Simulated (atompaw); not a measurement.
**An all-electron radial function and its pseudo partner (radium (Ra))**

Columns: radius, all-electron u(r) and pseudo u(r) of the 6s shell (level -34.97 eV) of radium in the configuration [Xe] 4f14 5d10 6s2 6p6 6d0 7s2 7p0; PBE, scalar-relativistic, PAW (atompaw) scheme, atompaw 4.2.0.5.

```json
{"r (bohr)": "0.115", "all-electron": "-0.2448", "pseudo": "0.1530"}
{"r (bohr)": "0.231", "all-electron": "0.2851", "pseudo": "0.3036"}
{"r (bohr)": "0.346", "all-electron": "0.1682", "pseudo": "0.4455"}
{"r (bohr)": "0.462", "all-electron": "-0.2968", "pseudo": "0.5779"}
{"r (bohr)": "0.577", "all-electron": "-0.5060", "pseudo": "0.6954"}
{"r (bohr)": "0.692", "all-electron": "-0.4086", "pseudo": "0.7969"}
{"r (bohr)": "0.808", "all-electron": "-0.1352", "pseudo": "0.8811"}
{"r (bohr)": "0.923", "all-electron": "0.1804", "pseudo": "0.9453"}
{"r (bohr)": "1.038", "all-electron": "0.4626", "pseudo": "0.9898"}
{"r (bohr)": "1.154", "all-electron": "0.6801", "pseudo": "1.0147"}
{"r (bohr)": "1.269", "all-electron": "0.8235", "pseudo": "1.0203"}
{"r (bohr)": "1.385", "all-electron": "0.9031", "pseudo": "1.0081"}
{"r (bohr)": "1.500", "all-electron": "0.9303", "pseudo": "0.9801"}
{"r (bohr)": "1.615", "all-electron": "0.9188", "pseudo": "0.9385"}
{"r (bohr)": "1.731", "all-electron": "0.8798", "pseudo": "0.8852"}
{"r (bohr)": "1.846", "all-electron": "0.8235", "pseudo": "0.8240"}
{"r (bohr)": "1.962", "all-electron": "0.7566", "pseudo": "0.7565"}
{"r (bohr)": "2.077", "all-electron": "0.6858", "pseudo": "0.6865"}
{"r (bohr)": "2.192", "all-electron": "0.6146", "pseudo": "0.6161"}
{"r (bohr)": "2.308", "all-electron": "0.5449", "pseudo": "0.5467"}
{"r (bohr)": "2.423", "all-electron": "0.4799", "pseudo": "0.4813"}
{"r (bohr)": "2.538", "all-electron": "0.4199", "pseudo": "0.4207"}
{"r (bohr)": "2.654", "all-electron": "0.3650", "pseudo": "0.3652"}
{"r (bohr)": "2.769", "all-electron": "0.3161", "pseudo": "0.3161"}
{"r (bohr)": "2.885", "all-electron": "0.2723", "pseudo": "0.2723"}
{"r (bohr)": "3.000", "all-electron": "0.2342", "pseudo": "0.2342"}
```

**Question.** How many radial nodes do the two functions have?

**Answer.** The all-electron 6s function has n − l − 1 = 5 (the table is too coarse to show those close to the nucleus); the pseudo-wave has 0, since the states of the same l below it are removed with the core.

**Question.** Where does each function peak?

**Answer.** Outermost all-electron maximum near 1.50 bohr, pseudo maximum near 1.27 bohr (to the table’s step).

**Question.** Is the pseudo-wave norm-conserving?

**Answer.** No, it belongs to a PAW set: the norm inside the radius is not constrained, and the difference is carried by the augmentation charge.

Timing: the atompaw run behind this took 13 s (wall time) on one thread (processor not recorded).
